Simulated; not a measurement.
Fm24+, configuration [Xe] 4f14 5d8. All-electron calculation, scalar-relativistic Kohn-Sham, BLYP, spin-polarised, spherical densities, finite nucleus; open shells are filled with parallel spins first (spin-orbit coupling, left out, can overturn this in heavy ions); Fermi nuclear charge, rms radius 5.89 fm (estimated from 0.836 A^(1/3) + 0.57 fm). Program: a radial shooting solver on a logarithmic mesh with Libxc functionals.

Normalised radial functions P(r) = r R(r), r in bohr:

| r | 5s up | 5p up | 5p down |
|---|---|---|---|
| 0.000973 | 0.2048 | 0.0081 | 0.0081 |
| 0.001267 | 0.2361 | 0.0122 | 0.0122 |
| 0.00165 | 0.2685 | 0.0184 | 0.0184 |
| 0.002148 | 0.2999 | 0.0277 | 0.0277 |
| 0.002797 | 0.3267 | 0.0414 | 0.0414 |
| 0.003642 | 0.3435 | 0.0615 | 0.0616 |
| 0.004743 | 0.3427 | 0.0905 | 0.0907 |
| 0.006225 | 0.3133 | 0.1328 | 0.1330 |
| 0.008106 | 0.2460 | 0.1886 | 0.1889 |
| 0.01056 | 0.1315 | 0.2599 | 0.2603 |
| 0.01374 | -0.0311 | 0.3432 | 0.3437 |
| 0.0179 | -0.2260 | 0.4260 | 0.4266 |
| 0.0233 | -0.4095 | 0.4815 | 0.4822 |
| 0.03035 | -0.5065 | 0.4668 | 0.4674 |
| 0.03951 | -0.4264 | 0.3312 | 0.3316 |
| 0.05145 | -0.1189 | 0.0479 | 0.0479 |
| 0.06753 | 0.3530 | -0.3428 | -0.3433 |
| 0.08794 | 0.6908 | -0.6345 | -0.6354 |
| 0.1145 | 0.5640 | -0.5789 | -0.5796 |
| 0.1491 | -0.1132 | -0.0517 | -0.0515 |
| 0.1942 | -0.8627 | 0.6667 | 0.6678 |
| 0.2528 | -0.8839 | 0.9287 | 0.9297 |
| 0.3292 | 0.0856 | 0.2982 | 0.2974 |
| 0.4286 | 1.2732 | -0.8398 | -0.8424 |
| 0.5582 | 1.6543 | -1.5422 | -1.5428 |
| 0.7326 | 1.1031 | -1.3090 | -1.3073 |
| 0.954 | 0.4172 | -0.6318 | -0.6312 |
| 1.242 | 0.0834 | -0.1679 | -0.1683 |
| 1.617 | 0.0077 | -0.0220 | -0.0222 |
| 2.106 | 0.0003 | -0.0011 | -0.0012 |

5s up: eigenvalue -998.08 eV, 4 radial nodes at r = 0.0131, 0.0553, 0.144, 0.323 bohr, <r> = 0.551 bohr, 90 % of the charge inside 0.772 bohr. 5p up: eigenvalue -834.47 eV, 3 radial nodes at r = 0.0533, 0.152, 0.354 bohr, <r> = 0.612 bohr, 90 % of the charge inside 0.860 bohr. 5p down: eigenvalue -831.56 eV, 3 radial nodes at r = 0.0533, 0.152, 0.354 bohr, <r> = 0.612 bohr, 90 % of the charge inside 0.860 bohr.

Run time: the run behind this needed 0.36 s of wall time on one thread (processor not recorded).
